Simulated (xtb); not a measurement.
Cl4V, charge +1, singlet, at a GFN2-xTB geometry of the parent state (such geometries of metal compounds can be far from the true shape) (a state made from the parent by changing its charge); xtb with GFN0-xTB.

Here is a job for xtb.
```
$ xtb mol.xyz --gfn 0 --chrg 1 --uhf 0 --json

# file mol.xyz
5

V      0.00000000     0.00000000     0.00000000
Cl     1.68640898    -0.39049992    -1.07430154
Cl     0.63181644     0.30687967     1.91238648
Cl    -0.90946576     1.55036739    -0.95907361
Cl    -1.40875965    -1.46674714     0.12098867
```

The log (banner, timings and long lists left out):

```
   ID    Z sym.   atoms
    1   23 V      1
    2   17 Cl     2-5

           -------------------------------------------------
          |                Calculation Setup                |
           -------------------------------------------------

           -------------------------------------------------
          |                 G F N 0 - x T B                 |
           -------------------------------------------------

          ...................................................
          :                      SETUP                      :
          :.................................................:
          :  # basis functions                  50          :
          :  # atomic orbitals                  45          :
          :  # shells                           15          :
          :  # electrons                        32          :
          :  electronic temp.          300.0000000     K    :
          :  accuracy                    1.0000000          :
          :  -> integral cutoff          0.2500000E+02      :
          :  -> integral neglect         0.1000000E-07      :
          ...................................................

         :::::::::::::::::::::::::::::::::::::::::::::::::::::
         ::                     SUMMARY                     ::
         :::::::::::::::::::::::::::::::::::::::::::::::::::::
         :: total energy             -17.450824589037 Eh    ::
         :: gradient norm              0.003261563707 Eh/a0 ::
         :: HOMO-LUMO gap              4.336818884136 eV    ::
         ::.................................................::
         :: H0 energy                -18.797615472973 Eh    ::
         :: repulsion energy           0.021984023430 Eh    ::
         :: electrostat energy         1.326812790248 Eh    ::
         :: -> Gsolv                   0.000000000000 Eh    ::
         ::    -> Gsasa                0.000000000000 Eh    ::
         ::    -> Gshift               0.000000000000 Eh    ::
         :: dispersion energy         -0.002005929742 Eh    ::
         :: short-range corr.          0.000000000000 Eh    ::
         :: add. restraining           0.000000000000 Eh    ::
         :: total charge               1.000000000000 e     ::
         :::::::::::::::::::::::::::::::::::::::::::::::::::::

           -------------------------------------------------
          |                Property Printout                |
[...]
        21                         -0.2342658              -6.3747
        22                         -0.0699380              -1.9031
        23                         -0.0686656              -1.8685
        24                         -0.0686656              -1.8685
        25                         -0.0676535              -1.8409
        26                         -0.0667274              -1.8157
        27                         -0.0667274              -1.8157
       ...                                ...                  ...
        45                          0.5963119              16.2265
      -------------------------------------------------------------
                  HL-Gap            0.1593752 Eh            4.3368 eV
             Fermi-level            0.0000000 Eh            0.0000 eV

     #   Z          covCN         q      C6AA      α(0)
     1  23 V        3.089     0.951   129.910    22.487
     2  17 Cl       0.788     0.012    96.824    15.040
     3  17 Cl       0.788     0.012    96.824    15.040
     4  17 Cl       0.788     0.012    96.824    15.040
     5  17 Cl       0.788     0.012    96.824    15.040

 Mol. C6AA /au·bohr⁶  :       2559.233511
 Mol. C8AA /au·bohr⁸  :     138874.517697
 Mol. α(0) /au        :         82.648668

Wiberg/Mayer (AO) data.
largest (>0.10) Wiberg bond orders for each atom

 ---------------------------------------------------------------------------
     #   Z sym  total        # sym  WBO       # sym  WBO       # sym  WBO
 ---------------------------------------------------------------------------
     1  23 V    2.028 --     5 Cl   0.507     3 Cl   0.507     4 Cl   0.507
                             2 Cl   0.507
     2  17 Cl   0.545 --     1 V    0.507
     3  17 Cl   0.545 --     1 V    0.507
     4  17 Cl   0.545 --     1 V    0.507
     5  17 Cl   0.545 --     1 V    0.507
 ---------------------------------------------------------------------------

Topologies differ in total number of bonds
Writing topology from bond orders to xtbtopo.mol

 dipole moment from electron density (au)
     X       Y       Z
  -0.0000  -0.0000   0.0000  total (Debye):    0.000

           -------------------------------------------------
          | TOTAL ENERGY              -17.450824589037 Eh   |
          | GRADIENT NORM               0.003261563707 Eh/α |
          | HOMO-LUMO GAP               4.336818884136 eV   |
           -------------------------------------------------

normal termination of xtb
```
